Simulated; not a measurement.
A barrier at the coupled-cluster level

Start structure (HfGaH2Cl5O, closed shell), relaxed at PBE0-D4/def2-TZVP:

Ga1  (0.009, -1.938, -0.283)
H2  (-0.880, -0.615, -0.529)
Cl3  (0.412, -3.112, -2.012)
Cl4  (-0.307, -2.887, 1.603)
Hf5  (0.246, 1.293, -0.149)
O6  (-0.882, 1.419, 1.341)
Cl7  (-0.832, 1.801, -2.155)
Cl8  (1.783, 3.033, 0.095)
Cl9  (1.941, -0.519, 0.023)
H10  (-1.490, 1.524, 2.067)
(Å)

The step: HfGaH₂Cl₅O ([OH][Hf]1([Cl])([Cl])[H][Ga]([Cl])([Cl])[Cl]1) → HfGaH₂Cl₅O ([Cl][Ga]1([Cl])[OH][HfH]([Cl])([Cl])[Cl]1); bonds formed: Ga1–O6; dative contacts that become bonds: H2–Hf5; bonds broken: Ga1–H2; bonds weakened to dative contacts: Hf5–O6. Basis: def2-TZVPP and def2-QZVPP; cores frozen in the correlated methods. Filled d shells of the heavier atoms are correlated. Core potentials replace the inner electrons of the atoms past krypton. The def2 sets are not built for correlating such inner shells, so the correlated values are less sure here. Extrapolation: Hartree–Fock as exp(−7.88 √X), correlation as X^−2.97. Energies below are by CCSD(T) at an estimated basis limit (MP2 extrapolated from triple and quadruple zeta, plus CCSD(T) − MP2 in triple zeta).

What are the electronic barrier and the energy of the step, from the start structure to the end structure? (To be estimated.)

By the calculation: Barrier 103.9 kJ/mol; step energy 23.5 kJ/mol (uphill); reverse barrier, their difference, 80.4 kJ/mol. Barrier and step energy count from the start structure, the reverse barrier from the end structure.

The saddle point: One imaginary mode of 184i cm⁻¹.
```json
{"pair": "Ga1–O6", "start (Å)": "3.83", "saddle (Å)": "2.21", "end (Å)": "1.93"}
{"pair": "H2–Hf5", "start (Å)": "2.25", "saddle (Å)": "1.87", "end (Å)": "1.82"}
{"pair": "Ga1–H2", "start (Å)": "1.61", "saddle (Å)": "2.15", "end (Å)": "4.30"}
{"pair": "Hf5–O6", "start (Å)": "1.87", "saddle (Å)": "1.96", "end (Å)": "2.11"}
```

Zero-point energy (harmonic, PBE0-D4): ZPE is 72.2 kJ/mol at the start and 71.7 kJ/mol at the saddle, so the barrier goes from 103.9 to 103.4 kJ/mol.

No T1 diagnostic of these runs exceeds 0.015.

Ligand swaps between two centres remove the fluorinated layer in thermal atomic layer etching, and scramble precursors in the gas phase.

Labels in which every atom is bracketed show which atoms are joined, not bond orders.

For scale, one of the runs: CCSD(T)/def2-TZVPP, 373 basis functions, launched by `dft run in.yaml --threads 4 --pin off --events-out ev --progress --plain --max-ram 63488MiB --backend cuda --devices 0, --max-vram 37GiB`. Hardware: 4 CPU threads of an AMD EPYC 7R13 and a share of one NVIDIA H100, shared host. Wall time 31 s; peak host memory 0.9 GiB.
